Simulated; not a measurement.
Db3+, 102 electrons, occupied as [Rn] 5f14 6d2 (the NIST ground configuration).

Calculated with a radial shooting solver on a logarithmic mesh with Libxc functionals: scalar-relativistic Kohn-Sham, r2SCAN, spin-polarised, spherical densities, finite nucleus; open shells are filled with parallel spins first (spin-orbit coupling, left out, can overturn this in heavy ions); meta-GGA in the generalised Kohn-Sham scheme; Fermi nuclear charge, rms radius 5.96 fm (estimated from 0.836 A^(1/3) + 0.57 fm).

Energy parts (hartree):
total: -39451.3952
kinetic: 49659.7542
electron-nucleus: -102758.6331
Hartree: 14250.0112
exchange-correlation: -602.5275

Orbitals (lengths in bohr, moments of r in powers of bohr; r(max) is where P^2 peaks):
| orbital | occ. | eigenvalue (hartree) | r(max) | <r^4> |
|---|---|---|---|---|
| 1s down | 1 | -5946.866 | 0.006211 | 9.320e-08 |
| 1s up | 1 | -5946.865 | 0.006211 | 9.320e-08 |
| 2s up | 1 | -1176.009 | 0.03878 | 0.00001185 |
| 2s down | 1 | -1176.007 | 0.03878 | 0.00001185 |
| 2p up | 3 | -921.7822 | 0.03475 | 0.00001277 |
| 2p down | 3 | -921.7800 | 0.03475 | 0.00001277 |
| 3s down | 1 | -310.5050 | 0.1111 | 0.0004174 |
| 3s up | 1 | -310.5048 | 0.1111 | 0.0004174 |
| 3p down | 3 | -241.7605 | 0.1175 | 0.0005657 |
| 3p up | 3 | -241.7604 | 0.1175 | 0.0005657 |
| 3d up | 5 | -193.9805 | 0.09694 | 0.0004489 |
| 3d down | 5 | -193.9794 | 0.09694 | 0.0004489 |
| 4s up | 1 | -86.21337 | 0.2463 | 0.007923 |
| 4s down | 1 | -86.21209 | 0.2463 | 0.007924 |
| 4p up | 3 | -63.84730 | 0.2700 | 0.01199 |
| 4p down | 3 | -63.84646 | 0.2700 | 0.01199 |
| 4d up | 5 | -45.54906 | 0.2725 | 0.01467 |
| 4d down | 5 | -45.54777 | 0.2725 | 0.01467 |
| 4f up | 7 | -27.68396 | 0.2319 | 0.01417 |
| 4f down | 7 | -27.68271 | 0.2319 | 0.01417 |
| 5s up | 1 | -21.45943 | 0.4975 | 0.1243 |
| 5s down | 1 | -21.45504 | 0.4975 | 0.1244 |
| 5p up | 3 | -14.22784 | 0.5610 | 0.2163 |
| 5p down | 3 | -14.22476 | 0.5610 | 0.2165 |
| 5d up | 5 | -7.78699 | 0.6208 | 0.3987 |
| 5d down | 5 | -7.78501 | 0.6209 | 0.3980 |
| 6s up | 1 | -4.14226 | 1.026 | 2.764 |
| 6s down | 1 | -4.12434 | 1.024 | 2.691 |
| 6p up | 3 | -2.40093 | 1.251 | 7.162 |
| 6p down | 3 | -2.35375 | 1.243 | 6.819 |
| 5f up | 7 | -1.88095 | 0.7204 | 1.750 |
| 5f down | 7 | -1.87061 | 0.7200 | 1.656 |
| 6d up | 2 | -1.02652 | 1.713 | 35.77 |
| 6d down | 0 | -0.94315 | 1.684 | 36.08 |

The highest occupied level is 6d up at -27.933 eV. The spin density at the nucleus is -79.74 e/bohr^3 (1s 0.11, 2s -4.74, 3s 2.49, 4s 4.31, 5s 1.21, 6s -83.13). Spin moment in Bohr magnetons: 2. The density falls to 0.001 e/bohr^3 at r = 3.57 bohr. Summed over all electrons, <r^2> = 50.05 bohr^2, which gives a Langevin (diamagnetic) susceptibility term of -39.6 x 10^-6 cm^3/mol. The electron density at the nucleus is 2.136e+07 e/bohr^3 (large components only).

The run behind this took 0.45 s of wall time on one thread (processor not recorded).
